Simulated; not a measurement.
Species: H$_{6}$O$_{2}$Si$_{3}$, SMILES `O=[SiH][Si@@H](O)[SiH3]` (O–Si–Si–Si torsion 119°, Si–Si–O–H torsion -2°) (charge 0, multiplicity 1).

### Question
Give a relaxed geometry from B3LYP-D3(BJ)/def2-TZVP.

### Answer
This is not unique; one that fits is the end point of this relaxation, one of several conformers (outside a Z-matrix the atoms follow the SMILES, hydrogens last).
Cartesian coordinates (Å) in one orientation:
```xyz
11

O     -2.832     1.189    -0.267
Si    -1.428     1.526     0.243
Si    -0.144    -0.399     0.658
O     -1.223    -1.588     0.265
Si     1.800    -0.485    -0.653
H     -0.947     2.928     0.418
H      0.220    -0.445     2.099
H     -2.097    -1.270    -0.001
H      2.687     0.627    -0.230
H      2.510    -1.773    -0.470
H      1.454    -0.309    -2.083
```
